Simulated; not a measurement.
Reactions of C3H2F2, SMILES `FC1(F)C=C1`.

Isolated molecules relaxed with PBE0-D4/def2-TZVP; ΔE leaves out vibrations. CCSD(T)/CBS adds triple-zeta CCSD(T) − MP2 to the extrapolated MP2 energy (def2 sets, frozen cores). This one scheme is used for every species, atoms too. No spin–orbit coupling; open shells (•) take unrestricted orbitals. Spin–orbit coupling would lower the free atoms: a little for C, F. Bonds to Br are less sure, by a few kJ/mol each and by 10 to 20 or more in all where they break to atoms, as the def2 sets lack core-valence functions. Scalar relativity is left out up to krypton. One conformer a species, not always the lowest.

```csv
reaction,CCSD/CBS(def2) (kJ/mol),CCSD(T)/CBS(def2) (kJ/mol)
`FC1(F)C=C1` + HBr → `FC1(Br)C=C1` + H–F,-1,-5
`FC1(F)C=C1` → 3 C• + 2 F• + 2 H•,2898,2965
`FC1(F)C=C1` + CH₃OH → `COC1(F)C=C1` + H–F,-17,-19
`FC1(F)C=C1` + H₂O → `OC1(F)C=C1` + H–F,-2,-3
`FC1(F)C=C1` + H₂ → `FC1C=C1` + H–F,-81,-78
```

Largest T1 diagnostic: 0.011, for `FC1(F)C=C1`.

Wall-clock times of runs on species here: PBE0-D4/def2-TZVP vibrational analysis (9 runs), 0.15 s to 3.5 min each. They ran on 2 to 4 threads of various AMD EPYC and Arm Neoverse processors (where recorded). Some shared hosts; development build.
